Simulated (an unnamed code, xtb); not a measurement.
One start relaxed at several levels (xtb for GFN2-xTB, else the unnamed code in def2-TZVP; the unnamed code runs unrestricted): Al3Si2, start arrangement: trapezoid, atoms in the order Al-Si-Al-Si-Al.

```xyz
5

Al     0.9158    -1.9013     1.3959
Si    -1.1215    -0.6641     1.1335
Al     0.7897    -0.1433    -0.2178
Si    -1.2476     1.0939    -0.4801
Al     0.6636     1.6148    -1.8315
```
Charge 0, spin multiplicity 2.

Saddle points are followed down their imaginary modes. Bonds are judged by distance (1.2 times the sum of covalent radii, 1.32 for bridging hydrogen, 1.5 where pieces are held stiffly; atoms across a flat four-ring of two O, N, S or halogen bridges, and doubly bridged s-block atoms, are not joined).

The multiplicity alone is fixed; the levels may sit in different spatial states.

| level | first stationary point | lowering from it (kcal/mol) | final structure | point group | Al–Al bonds (Å) | Al–Si bonds (Å) | Si–Si bonds (Å) | lowest mode (cm⁻¹) | rough cost (core-s, shared machine) |
|---|---|---|---|---|---|---|---|---|---|
| GFN2-xTB | minimum | 0.0 | network as at the start; planar, 7 bonds (2 Al with 2 neighbours, 1 Al with 4 neighbours, 2 Si with 3 neighbours) | C2v | 2.608 | 2.499 to 2.640 | 2.231 | 25 | - |
| B3LYP (VWN5)-D3(BJ) | first-order saddle, 220i cm⁻¹ | 4.9 | ___ | ___ | ___ | ___ | ___ | 29 | 2000 |

Problem. Estimate the withheld B3LYP (VWN5)-D3(BJ) entries.

Solution. 
- B3LYP (VWN5)-D3(BJ), final structure: three-dimensional, 5 bonds (1 Al with 1 neighbour, 2 Al with 2 neighbours, 1 Si with 2 neighbours, 1 Si with 3 neighbours)
- B3LYP (VWN5)-D3(BJ), point group: C1
- B3LYP (VWN5)-D3(BJ), Al–Al bonds (Å): 2.674
- B3LYP (VWN5)-D3(BJ), Al–Si bonds (Å): 2.499 to 2.537
- B3LYP (VWN5)-D3(BJ), Si–Si bonds (Å): 2.199

The multiplicity was held at 2; other spin states were not compared, and one may lie lower.
GFN2-xTB: Another start of this set ends 4.10 kcal/mol lower at this level (three-dimensional, 8 bonds (1 Al with 3 neighbours, 2 Al with 4 neighbours, 1 Si with 2 neighbours, 1 Si with 3 neighbours); Cs).
GFN2-xTB: This xTB method has no spin polarisation; the multiplicity only sets the occupations.
B3LYP (VWN5)-D3(BJ): Another start of this set ends 7.63 kcal/mol lower at this level (planar, 6 bonds (1 Al with 1 neighbour, 2 Al with 2 neighbours, 1 Si with 3 neighbours, 1 Si with 4 neighbours); Cs).
B3LYP (VWN5)-D3(BJ): At the end point <S²> = 0.76.
B3LYP (VWN5)-D3(BJ): At the first point: The run left the plane of its flat start without a push: numerical noise or an electronic solution of lower symmetry broke it.
